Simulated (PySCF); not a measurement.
Constitutional and geometric isomers with formula C2H4BN. Isolated molecules, 0 K electronic values unless said otherwise. One relaxed conformer stands for each flexible species; it need not be the lowest. Strings in code marks are SMILES. Quantity: electronic energy of isomers of C2H4BN relative to `C=CB=N` (C–C–B–N torsion 179°). Level 1: PBE-D3(BJ)/def2-TZVP // CAM-B3LYP-D3(BJ)/def2-TZVP (PySCF). Level 2: CAM-B3LYP-D3(BJ)/def2-TZVP (PySCF).

| case | level 1 (kcal/mol) | level 2 (kcal/mol) |
|---|---|---|
| `B=NC=C` (B–N–C–C torsion 180°) | 7.4 | 8.3 |
| `BN=C=C` (H–B–N–C torsion 158°) | 11.4 | 14.9 |
| `BNC#C` (H–B–N–C torsion 0°) | 29.9 | 28.6 |
| `BC#CN` | 37.6 | 40.0 |
| `[H]/N=C\B=C` (C–B–C–N torsion 3°) | 47.0 | withheld |
| `[H]/N=C\C=B` (B–C–C–N torsion 180°) | 50.3 | 54.0 |
| `CB=C=N` | 54.4 | 59.4 |
| `[H]/B=C/N=C` (B–C–N–C torsion 180°) | 62.7 | 66.1 |

Question: Fit level 2 = a + b·x to the 7 complete rows by least squares, with x = level 1 in kcal/mol. Give a, b and the rms residual, and predict the withheld value.

Answer: Means of the 7 rows: x̄ = 36.243, ȳ = 38.757 kcal/mol. Σ(x − x̄)² = 2718.4 and Σ(x − x̄)(y − ȳ) = 2849.8, so b = 1.048 and a = ȳ − b·x̄ = 0.77 kcal/mol. The rms residual is 1.70 kcal/mol. At x = 47 the line gives 50.0 kcal/mol. The run for `[H]/N=C\B=C` (C–B–C–N torsion 3°) gave 51.9 kcal/mol, so the line is off by 1.9 kcal/mol, within twice the rms residual.

Codes: PySCF.
